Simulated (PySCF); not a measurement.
Structure problem from calculated spectra and properties.

Formula: C8H8O.

* NMR, other nuclei: isotropic shieldings of nuclei other than C and H, by class: 187 (1 O) ppm [GIAO PBE/pcSseg-1]
* UV, strongest line: among the 10 lowest singlet transitions: S7 at 6.72 eV (184 nm, f = 0.401) [TDDFT PBE0/def2-SVPD]
* Rotational structure: rotational constants A, B, C: 3.681, 1.557, 1.109 GHz [PBE0-D3(BJ)/def2-SVP]
* 1H NMR: chemical shifts (computed TMS as zero) by class: 7.12 (1 H), 7.01 (1 H), 6.72 (1 H), 6.60 (1 H), 4.58 (2 H), 3.24 (2 H) ppm [GIAO PBE/pcSseg-1]
* 13C NMR: chemical shifts (computed TMS as zero) by class: 163.6 (1 C), 131.0 (1 C), 127.4 (1 C), 126.9 (1 C), 121.8 (1 C), 110.6 (1 C), 74.1 (1 C), 33.7 (1 C) ppm [GIAO PBE/pcSseg-1]
* Valence photoelectron: vertical ionisation energy: 7.95 eV [ΔSCF PBE0/def2-SVPD]
* Dipole: 1.66 D [PBE0/def2-SVPD]

Gas-phase values; electronic properties from PySCF, density fitting. Levels stand in brackets. Isolated species at its PBE0-D3(BJ)/def2-SVP geometry, gas phase. Each NMR value is the plain mean over a class of atoms that symmetry, rotation or inversion makes alike.

Task: What is the compound? Reason from the data.

Result: Numbering: `[cH:1]1[cH:2][cH:3][c:4]2[c:5]([cH:6]1)[CH2:7][CH2:8][O:9]2`. Its formula, C8H8O, gives 5 degrees of unsaturation: 2 rings and 3 π bonds in the structure found (Kekulé form). 8 carbons fall into 8 classes; from least to most shielded: aromatic carbon bearing oxygen [C4] (163.6 ppm), aromatic CH carbon [C2] (131.0 ppm), substituted aromatic carbon [C5] (127.4 ppm), aromatic CH carbon [C6] (126.9 ppm), aromatic CH carbon [C1] (121.8 ppm), aromatic CH carbon [C3] (110.6 ppm), ring sp3 carbon bound to oxygen [C8] (74.1 ppm), benzylic-type carbon [C7] (33.7 ppm). Hydrogen classes from least to most shielded: 1 H on an aromatic CH carbon, C6 (7.12 ppm), 1 H on an aromatic CH carbon, C2 (7.01 ppm), 1 H on an aromatic CH carbon, C1 (6.72 ppm), 1 H on an aromatic CH carbon, C3 (6.60 ppm), 2 H on an sp3 carbon bound to oxygen, C8 (4.58 ppm), 2 H on a benzylic-type carbon, C7 (3.24 ppm). The other shieldings belong to: 187 ppm, aryl ether oxygen [O9]. The first electron is taken from the HOMO, whose largest Löwdin shares are 0.22 on the aryl ether oxygen, 0.17 on an aromatic CH carbon, 0.14 on the aromatic carbon bearing oxygen and 0.13 on the substituted aromatic carbon. The optimised geometry has point group Cs and is an asymmetric top. Structure: 2,3-dihydrobenzofuran, `c1ccc2c(c1)CCO2`. Computed isomers that give other values at the same levels: `Cc1cccccc1=O` (rotational constant A: 2.657 GHz; this holds for the one conformer computed); `Cc1ccc(C=O)cc1` (rotational constant A: 4.992 GHz; this holds for the one conformer computed); `C=C1C=CC=C1C(C)=O` (rotational constant A: 2.826 GHz; this holds for the one conformer computed). The assignments are read from this structure; whether some other isomer fits the data as well wasn't checked.

Wall-clock times with 17 atoms in the input: PBE/pcSseg-1 NMR shielding, 44 s; PBE0-D3(BJ)/def2-SVP geometry optimisation (4 runs), 62 to 99 s each; TDDFT PBE0/def2-SVPD, 3.4 min. They ran on one thread (processor not recorded). The times give a sense of scale, and aren't a controlled comparison.
